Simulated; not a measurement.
`FC([SiH3])[TeH]` + NH₃ → `NC(F)[SiH3]` + H₂Te at 400 K and 1 bar (substitution at a C–Te bond).

Program: an electronic-structure code. Geometries: PBE0-D4/def2-TZVP. ΔE: electronic, gas phase. CBS: MP2 limit from def2 TZ/QZ plus the TZ coupled-cluster correction, frozen cores. This one scheme is used for every species. Elements past krypton have def2 core potentials. For Te outer-core shells are correlated without core-valence functions, which leaves a few kJ/mol of doubt a bond. One conformer a species, not always the lowest.

```
          species  CCSD(T)/CBS energy (Eh)  H − E (kJ/mol)  S (J/(mol·K))
`FC([SiH3])[TeH]`               -697.62294           164.6          382.3
              NH₃                -56.50880           104.2          203.1
    `NC(F)[SiH3]`               -485.21820           217.4          342.9
             H₂Te               -268.91024            45.0          239.1
```

H − E and S are ideal-gas, rigid-rotor, harmonic terms from PBE0-D4/def2-TZVP, for one conformer and one mirror image of each species. 1 Eh = 2625.50 kJ/mol, R = 8.31446 J/(mol·K).

Q: By hand: ΔE, ΔH, ΔS and ΔG.

A: ΔE = (-485.21820) + (-268.91024) − (-697.62294) − (-56.50880) = 0.00330 Eh = 8.7 kJ/mol. Δ(H − E) = 217.4 + 45.0 − 164.6 − 104.2 = -6.4, so ΔH = 2.3 kJ/mol. ΔS = 342.9 + 239.1 − 382.3 − 203.1 = -3.4 J/(mol·K). ΔG = 2.3 − 400 × (-3.4)/1000 = 3.7 kJ/mol.

Q: By hand: the equilibrium constant, and the temperature at which ΔG would vanish if ΔH and ΔS stayed fixed.

A: log₁₀ K = −ΔG/(RT ln 10) = -0.5. ΔH and −TΔS have one sign here, so there is no such temperature. One of them is within its doubt of zero, so this could turn.

TΔS isn't small against ΔH here. The sign of ΔG lies within the doubt. A doubt of 5 kJ/mol in ΔE shifts log₁₀ K by 0.7 here. Other conformers and mirror images would add mixing entropy, several J/(mol·K) or more a flexible species. These are equilibria of isolated gas molecules and say nothing of rates. Largest T1 diagnostic: 0.012 (customary marks: 0.02 for closed shells, 0.045 for open ones).

Wall times of runs on species here (3 to 10 atoms): PBE0-D4/def2-TZVP relaxation (4 runs), 1.4 to 31 s each; PBE0-D4/def2-TZVP vibrational analysis (4 runs), 1.5 s to 2.8 min each. They ran on 2 to 4 threads of various AMD EPYC and Arm Neoverse processors (where recorded). Some hosts were shared, so the times are rough. The program was a development build.
